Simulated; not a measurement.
The same group exchange along the group Ti, Zr, Hf.

Gas-phase electronic energies from the program, PBE0-D4/def2-TZVP geometries. CBS: MP2 limit from def2 TZ/QZ plus the TZ coupled-cluster correction, frozen cores. Functionals use def2-TZVPP. B3LYP here is the variant with VWN-RPA as its local correlation; programs differ in this. def2 core potentials past Kr. For Hf, Ti, Zr outer-core shells are correlated without core-valence functions, which leaves a few kJ/mol of doubt a bond. Scalar relativity is left out up to krypton. One conformer a species, not always the lowest.

```csv
reaction,CCSD(T)/CBS(def2) (eV)
`[CH3][Ti]([CH3])([F])[F]` + `FCOC(F)F` → `[CH3][Ti]([F])([F])[F]` + `CCOC(F)F`,-2.37
`[CH3][Zr]([CH3])([F])[F]` + `FCOC(F)F` → `[CH3][Zr]([F])([F])[F]` + `CCOC(F)F`,?
`[CH3][Hf]([CH3])([F])[F]` + `FCOC(F)F` → `[CH3][Hf]([F])([F])[F]` + `CCOC(F)F`,-2.62
```

(1) Fill in the missing values. (Best estimate.)

Largest T1 diagnostic: 0.022, for `[CH3][Ti]([F])([F])[F]`.

Answers

(1) Computed: `[CH3][Zr]([CH3])([F])[F]` + `FCOC(F)F` → `[CH3][Zr]([F])([F])[F]` + `CCOC(F)F`: -2.64 eV.

Wall-clock times of runs on species here (8 to 12 atoms): PBE0-D4/def2-TZVPP single point (8 runs), 1.8 to 4.3 s each; CCSD(T)/def2-TZVPP single point (8 runs), 1.9 to 7.5 min each. They ran on 4 threads of various Arm Neoverse and Intel Xeon processors (where recorded). Some hosts were shared, so the times are rough. The program was a development build.
